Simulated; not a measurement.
Name a neutral molecule of C, O, Si and H with HOMO energy (PBE0/def2-TZVPP) between -8.20 and -7.90 eV and ideal-gas entropy at 298 K and 1 bar (rigid rotor, harmonic PBE0-D4/def2-TZVP) between 317 and 333 J/(mol·K) (PBE0-D4/def2-TZVP geometry).

`OCC[SiH3]` (-7.94 eV, 326 J/(mol·K)); `CC(O)[SiH3]` (-7.97 eV, 323 J/(mol·K)). Other molecules can fit too; these were computed, each in one conformer that needn't be the lowest.

Wall times of runs on species here: PBE0-D4/def2-TZVP vibrational analysis (2 runs), 92 s to 2.2 min each. They ran on 4 threads of Arm Neoverse V2 or Intel Xeon Platinum 8259CL. Shared hosts; development build.
